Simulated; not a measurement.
C$_{6}$H$_{7}$N, charge -1, doublet, at a GFN2-xTB geometry (a state made from the parent by changing its charge; the spin is typed, not shown lowest) (a gas-phase anion, which may not be bound at this level). Base run: CAM-B3LYP/6-31G.

The program was given this input:
Input:
```yaml
crystal:
  periodic: [false, false, false]
  atoms:
    - {symbol: N, position_ang: [2.30611278, -0.37368377, 0.31850955]}
    - {symbol: C, position_ang: [0.90316781, -0.14061152, 0.11221571]}
    - {symbol: C, position_ang: [0.35524328, 1.05773136, 0.53014933]}
    - {symbol: C, position_ang: [-1.07583796, 1.26684553, 0.37770631]}
    - {symbol: C, position_ang: [-1.84035512, 0.27071353, -0.19415680]}
    - {symbol: C, position_ang: [-1.29183375, -0.92008430, -0.62417739]}
    - {symbol: C, position_ang: [0.13891277, -1.13258749, -0.47328697]}
    - {symbol: H, position_ang: [2.67176231, -0.99965113, -0.39248319]}
    - {symbol: H, position_ang: [2.82005029, 0.50174578, 0.29534185]}
    - {symbol: H, position_ang: [0.97376850, 1.83035100, 0.97826414]}
    - {symbol: H, position_ang: [-1.51633033, 2.20195286, 0.71122039]}
    - {symbol: H, position_ang: [-2.91550490, 0.43071945, -0.31162941]}
    - {symbol: H, position_ang: [-1.90147736, -1.69761168, -1.07526134]}
    - {symbol: H, position_ang: [0.58915985, -2.06376258, -0.80572037]}
basis:
  gaussian:
    orbitals: 6-31G
hamiltonian:
  xc: cam_b3lyp
total_charge: -1
magnetization: {spin_polarized: true, initial_magnetization: 1}
```

The base run was repeated with changes; each row names its change, and settings that it needs were set with it.

| change | basis functions | E (Eh) | core-seconds (rough) | outcome |
|---|---|---|---|---|
| base | 77 | -287.28302 | 10 | converged |
| basis = aug-cc-pVDZ | - | - | - | cut at the time limit |
| basis = aug-pcseg-1 | - | - | - | cut at the time limit |
| basis = 6-311++G** | - | - | - | cut at the time limit |
| basis = STO-3G | 42 | -283.66043 | 4 | converged |
| basis = def2-SV(P) | 112 | -287.14488 | 10 | converged |
| basis = cc-pVDZ | 133 | ___ | 10 | converged |
| basis = pc-1 | 133 | -287.33809 | 10 | converged |
| basis = 6-31G** | 140 | -287.37122 | 10 | converged |
| basis = 6-311+G(2d,p) | ___ | ___ | 100 | converged |
| basis = pc-2 | 308 | -287.51136 | 50 | converged |

Q: Fill in the missing entries.

A: 
- basis = cc-pVDZ, E (Eh): -287.38624
- basis = 6-311+G(2d,p), basis functions: 231
- basis = 6-311+G(2d,p), E (Eh): -287.47930

Totals compare only among sets that treat the same electrons; sets with core potentials leave the core out.

A gas-phase anion may not be bound at this level; its values then depend on the basis.
